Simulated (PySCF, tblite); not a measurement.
Isomers of C7H13NSi, one GFN2-xTB conformer each. Single-point energies are computed at PBE0/pcSseg-1 (PySCF, gas phase, no added dispersion term), electronic only.

| SMILES | GFN2-xTB relative energy (kcal/mol) |
| --- | --- |
| CCc1cc(C)n([SiH3])c1 | 0.0 |
| CC#C[C@@H]1C[Si@@H]1N(C)C | 87.2 |
| C#C[SiH2]N(C)CCC=C | 79.6 |
| C=C([SiH2]/N=C\C)C1CC1 | 62.6 |
| C=C(C)/C=N/[SiH2]C(=C)C | 64.7 |

Conformers: `[CH3:1][CH2:2][c:3]1[cH:4][c:5]([CH3:6])[n:7]([SiH3:8])[cH:9]1` with C1–C2–C3–C4 -75°; `[CH3:1][C:2]#[C:3][C@@H:4]1[CH2:5][Si@@H:6]1[N:7]([CH3:8])[CH3:9]` with C5–Si6–N7–C8 -52°; `[CH:1]#[C:2][SiH2:3][N:4]([CH3:5])[CH2:6][CH2:7][CH:8]=[CH2:9]` with C2–Si3–N4–C5 77°, Si3–N4–C6–C7 82°, N4–C6–C7–C8 -174°, C6–C7–C8–C9 -117°; `[CH2:1]=[C:2]([SiH2:3]/[N:4]=[CH:5]\[CH3:6])[CH:7]1[CH2:8][CH2:9]1` with C1–C2–Si3–N4 -22°, C2–Si3–N4–C5 116°, C1–C2–C7–C8 136°; `[CH2:1]=[C:2]([CH3:3])/[CH:4]=[N:5]/[SiH2:6][C:7](=[CH2:8])[CH3:9]` with C1–C2–C4–N5 179°, C4–N5–Si6–C7 -122°, N5–Si6–C7–C8 7°.

Question: What does PBE0/pcSseg-1 give for the same structures?

Answer: 
```
                   SMILES  PBE0/pcSseg-1 E (Eh)  PBE0/pcSseg-1 (kcal/mol)  GFN2-xTB (kcal/mol)  point group
     CCc1cc(C)n([SiH3])c1            -618.25378                       0.0                  0.0           C1
  C=C(C)/C=N/[SiH2]C(=C)C            -618.20012                      33.7                 64.7           C1
   C=C([SiH2]/N=C\C)C1CC1            -618.18186                      45.1                 62.6           C1
       C#C[SiH2]N(C)CCC=C            -618.15688                      60.8                 79.6           C1
CC#C[C@@H]1C[Si@@H]1N(C)C            -618.15017                      65.0                 87.2           C1
```

Both levels put the same isomer lowest; measured from each level's own lowest isomer, the values differ by up to 31.0 kcal/mol (C=C(C)/C=N/[SiH2]C(=C)C: 64.7 against 33.7). As drawn, the lowest has an aromatic ring, which the highest lacks; the highest has a three-membered ring, a C≡C bond and an Si–C bond, which the lowest lacks.

Question: Which frontier levels, dipoles and rotational constants go with these structures?

Answer: 
```json
{"SMILES": "CCc1cc(C)n([SiH3])c1", "HOMO (eV, PBE0/pcSseg-1)": "-5.78", "LUMO (eV)": "0.43", "dipole (D)": "1.38", "A, B, C (MHz)": "2665, 821.1, 670.8"}
{"SMILES": "C=C(C)/C=N/[SiH2]C(=C)C", "HOMO (eV, PBE0/pcSseg-1)": "-6.95", "LUMO (eV)": "-1.47", "dipole (D)": "1.26", "A, B, C (MHz)": "3251, 589.6, 541.3"}
{"SMILES": "C=C([SiH2]/N=C\\C)C1CC1", "HOMO (eV, PBE0/pcSseg-1)": "-6.71", "LUMO (eV)": "-0.43", "dipole (D)": "1.67", "A, B, C (MHz)": "3204, 682.6, 630.0"}
{"SMILES": "C#C[SiH2]N(C)CCC=C", "HOMO (eV, PBE0/pcSseg-1)": "-6.43", "LUMO (eV)": "-0.10", "dipole (D)": "0.78", "A, B, C (MHz)": "1855, 756.3, 619.8"}
{"SMILES": "CC#C[C@@H]1C[Si@@H]1N(C)C", "HOMO (eV, PBE0/pcSseg-1)": "-5.84", "LUMO (eV)": "0.75", "dipole (D)": "1.45", "A, B, C (MHz)": "2096, 825.1, 632.8"}
```

Question: What happens when harmonic zero-point energies from GFN2-xTB frequencies are added?

Answer: 
```csv
SMILES,ZPE (kcal/mol),electronic (kcal/mol),with ZPE (kcal/mol)
CCc1cc(C)n([SiH3])c1,111.5,0.0,0.0
C=C(C)/C=N/[SiH2]C(=C)C,109.7,33.7,31.9
C=C([SiH2]/N=C\C)C1CC1,111.2,45.1,44.9
C#C[SiH2]N(C)CCC=C,110.5,60.8,59.8
CC#C[C@@H]1C[Si@@H]1N(C)C,112.1,65.0,65.7
```

The zero-point energies span 2.4 kcal/mol. The order is unchanged.

Wall time of the runs with 22 atoms in the input: PBE0/pcSseg-1 NMR shielding in PySCF (5 runs), 1.9 to 2.6 min each. They ran on one thread of Intel Xeon at 2.5 GHz. The hosts were shared, so the times are rough.
